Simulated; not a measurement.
A set of 12 reactions (ligand exchange), with CCSD(T)/CBS values in kJ/mol:

```csv
reaction,ΔE
`B/C=[N]\[AlH][SiH3]` + `CCN` → `BNCC` + `C=[N][AlH][SiH3]`,-121.9
`NC[CH2][GeH3]` + `C=CN[SiH2]Cl` → `C=C[N]([GeH3])[SiH2]Cl` + `CCN`,-28.8
`N[SiH2]BF` + `[SH][GeH3]` → `N[SiH2][S][GeH3]` + `BF`,-109.1
`C=C[SiH2]CN` + `BN` → `BN[SiH2]C=C` + CH₃NH₂,-62.0
`C[O][Ti]([O]C)([O]C)[O][Si](O)(O)O` + `C=CS` → `C=CS[Si](O)(O)O` + `C[O][Ti]([OH])([O]C)[O]C`,91.5
`[AlH2][SiH2][GeH3]` + `[NH2][GeH2][F]` → `[F][GeH2][NH][GeH3]` + `[AlH2][SiH3]`,18.9
`[AlH2][SiH2][GeH3]` + `CSS` → `CS[S][GeH3]` + `[AlH2][SiH3]`,-20.5
`CC/C=[CH]/[AlH2]` + `CCO` → `CC[O][AlH2]` + `C=CCC`,-127.5
`N[SiH](F)[SeH]` + `N[SiH](O)F` → `N[Si@@H](F)O[Si@@H](N)F` + H₂Se,-69.4
`N[SiH](F)[SeH]` + `N[SiH](F)S` → `N[Si@@H](F)S[Si@@H](N)F` + H₂Se,-8.6
`C#CN(C)[SiH2]F` + `CC(=O)O` → `CC(=O)O[SiH2]F` + `C#CNC`,-25.6
`N[SiH]([SiH3])[SiH3]` + `[OH][In]([OH])[Cl]` → `[OH][In]([Cl])[O][SiH3]` + `N[SiH2][SiH3]`,-96.9
```

Program: an electronic-structure code. Geometries: PBE0-D4/def2-TZVP. ΔE: electronic, gas phase. CBS: MP2 limit from def2 TZ/QZ plus the TZ coupled-cluster correction, frozen cores. This one scheme is used for every species. Double bonds are as drawn, so ΔE can hold a change between cis and trans. Functionals use def2-TZVPP. B3LYP here is the variant with VWN-RPA as its local correlation; programs differ in this. def2 core potentials past Kr. For Ge, In, Se, Ti outer-core shells are correlated without core-valence functions, which leaves a few kJ/mol of doubt a bond. Scalar relativity is left out up to krypton. One conformer a species, not always the lowest. Close contacts that the SMILES don't draw, and that count in the energies: N···B 1.76 Å in `B/C=[N]\[AlH][SiH3]`.

**Question.** Give the mean, mean absolute and largest difference (level minus CCSD(T)/CBS, kJ/mol) for: PBE-D4, r2SCAN-D4, ωB97M-V, B2PLYP, PBE, r2SCAN, B3LYP, HF/def2-TZVPP, MP2/def2-TZVPP, HF/def2-QZVPP, MP2/def2-QZVPP, SCS-MP2/def2-QZVPP, HF/CBS(def2), CCSD/CBS(def2). (Estimate.)

**Answer.** The calculation gave: 
```csv
level,mean,mean absolute,largest
PBE-D4,8.6,12.3,32.4
r2SCAN-D4,2.6,4.6,10.3
ωB97M-V,-0.3,1.9,-5.0
B2PLYP,-1.6,3.4,-14.7
PBE,9.7,13.0,29.8
r2SCAN,2.9,4.9,9.5
B3LYP,0.5,6.0,-23.7
HF/def2-TZVPP,-10.3,16.5,-52.5
MP2/def2-TZVPP,-2.5,4.0,-9.6
HF/def2-QZVPP,-10.9,17.3,-52.0
MP2/def2-QZVPP,-2.4,4.4,-12.0
SCS-MP2/def2-QZVPP,-4.4,4.8,-12.5
HF/CBS(def2),-11.0,17.4,-51.9
CCSD/CBS(def2),-0.9,2.7,-7.9
```

The largest T1 diagnostic in the set is 0.022, for `C[O][Ti]([OH])([O]C)[O]C` (customary mark 0.02).

CCSD(T)/CBS is a level of theory with its own doubt, and the functionals carry their triple-zeta basis error, so these figures describe this set and don't rank the functionals.

Wall times of runs on species here (3 to 24 atoms): PBE-D4/def2-TZVPP single point (43 runs), 0.4 to 17 s each on 2 to 11 threads, plus one NVIDIA H100 GPU for 5 of the runs; B97M-V/def2-TZVPP single point (35 runs), 1.1 to 33 s each on 2 to 5 threads, plus one NVIDIA H100 GPU for 2 of the runs; MP2/def2-QZVPP single point (34 runs), 4.6 to 72 s each on 2 to 11 threads, plus one NVIDIA H100 GPU for 7 of the runs; PBE0-D4/def2-TZVP vibrational analysis (32 runs), 2.1 s to 6.5 min each on 2 to 4 threads, plus one NVIDIA H100 GPU for 2 of the runs. They ran on various AMD EPYC, Arm Neoverse and Intel Xeon processors (where recorded). Some hosts and some GPUs were shared with other jobs. The program was a development build.
